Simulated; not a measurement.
Input (RPA@PBE/cc-pVTZ):

Input:
```yaml
crystal:
  periodic: [false, false, false]
  atoms:
    - {symbol: C, position_ang: [2.53093641, -0.00816400, -0.33256445]}
    - {symbol: C, position_ang: [1.21499620, 0.76183567, -0.43448400]}
    - {symbol: C, position_ang: [-0.02174164, -0.08196675, -0.28082596]}
    - {symbol: C, position_ang: [-1.34905542, 0.62043894, -0.23932696]}
    - {symbol: C, position_ang: [-2.56557335, -0.29255794, -0.10372690]}
    - {symbol: O, position_ang: [0.09330679, -0.85226717, 1.13283405]}
    - {symbol: H, position_ang: [2.55863426, -0.85424390, -1.02128754]}
    - {symbol: H, position_ang: [2.73362989, -0.37647748, 0.68008620]}
    - {symbol: H, position_ang: [3.36834647, 0.64355481, -0.57579630]}
    - {symbol: H, position_ang: [1.13008680, 1.20448387, -1.43170478]}
    - {symbol: H, position_ang: [1.18614276, 1.59791863, 0.26956501]}
    - {symbol: H, position_ang: [-0.02667647, -0.95348194, -0.93356758]}
    - {symbol: H, position_ang: [-1.33060188, 1.39082977, 0.53990362]}
    - {symbol: H, position_ang: [-1.40106381, 1.17117411, -1.18405568]}
    - {symbol: H, position_ang: [-2.57647006, -0.83220139, 0.84406351]}
    - {symbol: H, position_ang: [-3.47933438, 0.29702398, -0.15425308]}
    - {symbol: H, position_ang: [-2.59687279, -1.02710345, -0.90942404]}
    - {symbol: H, position_ang: [-0.17770491, -0.28233429, 1.87568281]}
    - {symbol: H, position_ang: [1.00805677, -1.15852076, 1.28368488]}
basis:
  gaussian:
    orbitals: cc-pVTZ
hamiltonian:
  xc: pbe
total_charge: 1
magnetization: {spin_polarized: false}
correlation: {method: rpa, electrons: outside_noble_gas}
```

End of the output:

```
integrals: 1.48 GiB planned
2037 factors; integrals over basis functions are off by at most 1.3e-3 eV
0.47 GiB of the device are held for the grids
2.07 GiB of device memory are held for the factors and their scratch space
mean field: 3.16 GiB planned
mean field evaluation 1: about -7401.4602 eV, gradient 1.1e2 eV
mean field evaluation 2: about -7401.4337 eV, gradient 1.1e2 eV
mean field evaluation 4: about -7429.0277 eV, gradient 1.8e1 eV
mean field evaluation 8: about -7429.6936 eV, gradient 3.1e-1 eV
mean field evaluation 16: about -7429.6912 eV, gradient 2.1e-4 eV
mean field -7429.69120241 eV, -273.0361156629 hartree, gradient 7.0e-6 eV, S^2 0.000000; 0 other end points of the search recorded, 0 dependent functions left out
6 core orbitals not correlated
reference -7389.36580368 eV, -271.5541845933 hartree; 19, 19 occupied and 337, 337 virtual orbitals, 2037 factors
Total energy: -7440.18193580 eV, -273.4216430040 hartree
```

It need not be the lowest isomer of its formula.
